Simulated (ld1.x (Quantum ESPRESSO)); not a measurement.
# Pseudopotential generation for neptunium (Np): PAW, PBEsol, scalar-relativistic.

```
Element                 : Np (Z = 93)
Generator               : ld1.x (Quantum ESPRESSO) 7.5
Type                    : PAW
Functional              : PBEsol
Relativity              : scalar-relativistic
Frozen core             : [Xe] 4f14 5d10
Valence charge          : 15
Reference configuration : 5f4 6s2 6p6 6d1 7s2 7p0
Partial waves           : 6s (bound): rcut 2.05, rcutus 2.55 bohr; 7s (bound): rcut 2.05, rcutus 2.55 bohr; 6p (bound): rcut 2.30, rcutus 3.15 bohr; 7p (bound, empty): rcut 2.30, rcutus 3.15 bohr; 6d (bound): rcut 3.90, rcutus 4.40 bohr; 6d channel at 2.9 Ry: rcut 3.90, rcutus 4.40 bohr; 5f (bound): rcut 1.20, rcutus 1.40 bohr; 5f channel at 1.65 Ry: rcut 1.20, rcutus 1.40 bohr
Local potential         : all-electron potential smoothed inside 3.50 bohr (lloc = -2)
Core correction         : Bessel-smoothed model core inside 1.40 bohr
Augmentation charge     : PSQ, inside the norm-conserving radii
```

(1) Does this generation succeed?

## Answers

(1) No. ld1.x (Quantum ESPRESSO) 7.5 stopped with "new_paw_hamiltonian: negative rho": the spherical valence density built from the smooth waves and the augmentation charge turned negative at some radius.

Timing: the calculation behind this lasted 0.24 s of wall time on one thread (processor not recorded).
